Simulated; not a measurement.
Problem. Numerical settings for the nobelium ion No2+, [Rn] 5f14. Method: Dirac Kohn-Sham, PBEsol, spin-unpolarised, spherical densities, point nucleus; computed with a radial shooting solver on a logarithmic mesh with Libxc functionals. The defaults (mesh step 0.008 in ln r, mesh end at 40 bohr or more with all orbitals vanishing there, Anderson mixing 0.5 over 9 steps, residual threshold near 1e-9 with the energy settled to 1e-9 hartree or 1e-11 of itself, here a cap of 98 iterations) give E = -36802.765 hartree and 5f7/2 at -19.679 eV in 16 iterations. Times are rough (one thread of a shared host). One setting is changed at a time: mesh step in ln r 0.003; mesh step in ln r 0.005; mesh step in ln r 0.05; mesh end (bohr) 12; mesh end (bohr) 400; residual threshold 1e-16; residual threshold 0.1; mixing 0.2; linear mixing, mixing 0.05; linear mixing, mixing 0.8; mixing history 2; iteration cap 3. Which runs fail to converge, and which converge to a wrong energy?

Solution. Not converged within the cap: residual threshold 1e-16; linear mixing, mixing 0.05; linear mixing, mixing 0.8; iteration cap 3. No run marked as converged misses the energy by more than 1 mhartree.

Timing: 13 timed runs behind this (4 unconverged or failed) lasted 0.07 to 5.4 s of wall time each (median 0.41 s), on one thread of Arm Neoverse N1. The machines were shared with other jobs.
